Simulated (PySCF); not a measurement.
Isomers of C7H13PSi.

All values: PBE0/pcSseg-1 (PySCF) at GFN2-xTB geometries, gas phase, one conformer each.

(1) Rank by the lowest IAO charge on any atom, highest value first.
A. `[CH3:1][SiH2:2][P:3]1[CH:4]=[CH:5][CH:6]([CH3:7])[CH:8]=[CH:9]1` with C1–Si2–P3–C4 -49°, Si2–P3–C4–C5 126°, C4–C5–C6–C7 85°, C5–C6–C8–C9 36°, Si2–P3–C9–C8 -126°
B. `[CH3:1][CH2:2][c:3]1[cH:4][cH:5][c:6]([SiH3:7])[p:8]1[CH3:9]` with C1–C2–C3–C4 -108°
C. `[CH3:1][CH2:2][P:3]1[CH:4]=[CH:5][CH:6]([SiH3:7])[CH:8]=[CH:9]1` with C1–C2–P3–C4 80°, C2–P3–C4–C5 134°, C4–C5–C6–Si7 86°, C5–C6–C8–C9 35°, C2–P3–C9–C8 -135°
D. `Cc1[pH]c([SiH3])c(C)c1C`
E. `[CH2:1]=[CH:2][C:3]1=[C:4]([SiH3:5])[CH2:6][CH2:7][P:8]1[CH3:9]` with C1–C2–C3–C4 -179°, C3–C4–C6–C7 -14°, C4–C6–C7–P8 21°, C6–C7–P8–C9 78°, C2–C3–P8–C7 -170°
F. `[SiH3:1][C:2]1=[CH:3][CH2:4][P:5]([CH:6]2[CH2:7][CH2:8]2)[CH2:9]1` with C4–P5–C6–C7 -169°, C2–C3–C4–P5 -14°, C3–C4–P5–C6 -78°, P5–C6–C7–C8 108°, C4–P5–C9–C2 -19°

(2) Rank by HOMO–LUMO gap, highest first.
A. `[CH3:1][SiH2:2][P:3]1[CH:4]=[CH:5][CH:6]([CH3:7])[CH:8]=[CH:9]1` with C1–Si2–P3–C4 -49°, Si2–P3–C4–C5 126°, C4–C5–C6–C7 85°, C5–C6–C8–C9 36°, Si2–P3–C9–C8 -126°
B. `[CH3:1][CH2:2][c:3]1[cH:4][c:5]([CH3:6])[cH:7][p:8]1[SiH3:9]` with C1–C2–C3–C4 105°
C. `[CH:1]#[C:2][P:3]([CH:4]1[CH2:5][CH2:6]1)[SiH:7]([CH3:8])[CH3:9]` with C2–P3–C4–C5 -30°, C2–P3–Si7–C8 -177°
D. `[CH3:1][CH2:2][P:3]1[CH:4]=[CH:5][CH:6]([SiH3:7])[CH:8]=[CH:9]1` with C1–C2–P3–C4 80°, C2–P3–C4–C5 134°, C4–C5–C6–Si7 86°, C5–C6–C8–C9 35°, C2–P3–C9–C8 -135°
E. `[CH3:1][CH2:2][c:3]1[cH:4][cH:5][c:6]([SiH3:7])[p:8]1[CH3:9]` with C1–C2–C3–C4 -108°
F. `[CH3:1][SiH:2]([CH3:3])[P:4]1[CH:5]=[CH:6][CH2:7][CH:8]=[CH:9]1` with C1–Si2–P4–C5 173°, Si2–P4–C5–C6 -124°, C5–C6–C7–C8 28°, C6–C7–C8–C9 -28°, Si2–P4–C9–C8 123°

(3) Rank by dipole moment, highest first.
A. `[CH3:1][CH2:2][c:3]1[cH:4][cH:5][c:6]([SiH3:7])[p:8]1[CH3:9]` with C1–C2–C3–C4 -108°
B. `[SiH3:1][C:2]1=[CH:3][CH2:4][P:5]([CH:6]2[CH2:7][CH2:8]2)[CH2:9]1` with C4–P5–C6–C7 -169°, C2–C3–C4–P5 -14°, C3–C4–P5–C6 -78°, P5–C6–C7–C8 108°, C4–P5–C9–C2 -19°
C. `[CH2:1]=[CH:2][C:3]1=[C:4]([SiH3:5])[CH2:6][CH2:7][P:8]1[CH3:9]` with C1–C2–C3–C4 -179°, C3–C4–C6–C7 -14°, C4–C6–C7–P8 21°, C6–C7–P8–C9 78°, C2–C3–P8–C7 -170°
D. `[CH3:1][CH2:2][c:3]1[cH:4][c:5]([SiH3:6])[cH:7][p:8]1[CH3:9]` with C1–C2–C3–C4 105°
E. `[pH]1c(c(c(C)c1[SiH3])C)C`

Results:

(1) C (-0.424 e), F (-0.452 e), D (-0.512 e), B (-0.588 e), E (-0.605 e), A (-0.707 e).

(2) C (6.32 eV), A (6.06 eV), D (5.89 eV), F (5.77 eV), B (5.54 eV), E (5.22 eV).

(3) E (2.16 D), A (1.61 D), D (1.31 D), C (1.15 D), B (0.92 D).

All values together:

```tsv
SMILES	μ (D)	HOMO (eV)	LUMO (eV)	lowest IAO charge (e)	highest IAO charge (e)	lowest Hirshfeld charge (e)	highest Hirshfeld charge (e)
C#CP(C1CC1)[SiH](C)C	1.20	-6.39	-0.07	-0.715 (C)	+0.757 (Si)	-0.216 (C)	+0.327 (Si)
CCc1cc(C)cp1[SiH3]	1.20	-6.40	-0.85	-0.426 (C)	+0.439 (Si)	-0.127 (C)	+0.260 (Si)
[SiH3]C1=CCP(C2CC2)C1	0.92	-6.77	-0.12	-0.452 (C)	+0.601 (Si)	-0.120 (C)	+0.305 (Si)
CCCp1ccc([SiH3])c1	1.43	-6.78	-1.37	-0.415 (C)	+0.602 (Si)	-0.115 (C)	+0.308 (Si)
CCc1ccc([SiH3])p1C	1.61	-6.52	-1.30	-0.588 (C)	+0.602 (Si)	-0.157 (C)	+0.294 (Si)
Cc1[pH]c([SiH3])c(C)c1C	2.16	-6.27	-0.99	-0.512 (C)	+0.585 (Si)	-0.170 (C)	+0.287 (Si)
Cc1cc(C)p([SiH3])c1C	1.11	-6.03	-0.79	-0.428 (C)	+0.438 (Si)	-0.122 (C)	+0.259 (Si)
CCP1C=CC([SiH3])C=C1	1.30	-5.98	-0.09	-0.424 (C)	+0.609 (Si)	-0.121 (C)	+0.307 (Si)
C[SiH2]P1C=CC(C)C=C1	1.72	-6.09	-0.04	-0.707 (C)	+0.578 (Si)	-0.212 (C)	+0.290 (Si)
C=CC1=C([SiH3])CCP1C	1.15	-6.39	-1.20	-0.605 (C)	+0.577 (Si)	-0.170 (C)	+0.303 (Si)
CCc1cc([SiH3])cp1C	1.31	-6.50	-1.26	-0.589 (C)	+0.602 (Si)	-0.154 (C)	+0.308 (Si)
C[SiH](C)P1C=CCC=C1	1.63	-5.94	-0.17	-0.712 (C)	+0.740 (Si)	-0.216 (C)	+0.324 (Si)
```

Conformers: `[CH:1]#[C:2][P:3]([CH:4]1[CH2:5][CH2:6]1)[SiH:7]([CH3:8])[CH3:9]` with C2–P3–C4–C5 -30°, C2–P3–Si7–C8 -177°; `[CH3:1][CH2:2][c:3]1[cH:4][c:5]([CH3:6])[cH:7][p:8]1[SiH3:9]` with C1–C2–C3–C4 105°; `[SiH3:1][C:2]1=[CH:3][CH2:4][P:5]([CH:6]2[CH2:7][CH2:8]2)[CH2:9]1` with C4–P5–C6–C7 -169°, C2–C3–C4–P5 -14°, C3–C4–P5–C6 -78°, P5–C6–C7–C8 108°, C4–P5–C9–C2 -19°; `[CH3:1][CH2:2][CH2:3][p:4]1[cH:5][cH:6][c:7]([SiH3:8])[cH:9]1` with C1–C2–C3–P4 174°, C2–C3–P4–C5 168°; `[CH3:1][CH2:2][c:3]1[cH:4][cH:5][c:6]([SiH3:7])[p:8]1[CH3:9]` with C1–C2–C3–C4 -108°; `[CH3:1][CH2:2][P:3]1[CH:4]=[CH:5][CH:6]([SiH3:7])[CH:8]=[CH:9]1` with C1–C2–P3–C4 80°, C2–P3–C4–C5 134°, C4–C5–C6–Si7 86°, C5–C6–C8–C9 35°, C2–P3–C9–C8 -135°; `[CH3:1][SiH2:2][P:3]1[CH:4]=[CH:5][CH:6]([CH3:7])[CH:8]=[CH:9]1` with C1–Si2–P3–C4 -49°, Si2–P3–C4–C5 126°, C4–C5–C6–C7 85°, C5–C6–C8–C9 36°, Si2–P3–C9–C8 -126°; `[CH2:1]=[CH:2][C:3]1=[C:4]([SiH3:5])[CH2:6][CH2:7][P:8]1[CH3:9]` with C1–C2–C3–C4 -179°, C3–C4–C6–C7 -14°, C4–C6–C7–P8 21°, C6–C7–P8–C9 78°, C2–C3–P8–C7 -170°; `[CH3:1][CH2:2][c:3]1[cH:4][c:5]([SiH3:6])[cH:7][p:8]1[CH3:9]` with C1–C2–C3–C4 105°; `[CH3:1][SiH:2]([CH3:3])[P:4]1[CH:5]=[CH:6][CH2:7][CH:8]=[CH:9]1` with C1–Si2–P4–C5 173°, Si2–P4–C5–C6 -124°, C5–C6–C7–C8 28°, C6–C7–C8–C9 -28°, Si2–P4–C9–C8 123°.

Timing: 12 timed runs behind this (PBE0/pcSseg-1 NMR shielding; inputs of 22 atoms) took 40 s to 2.7 min of wall time each (median 78 s), on one thread of various Arm Neoverse processors (where recorded). Some hosts were shared with other jobs.
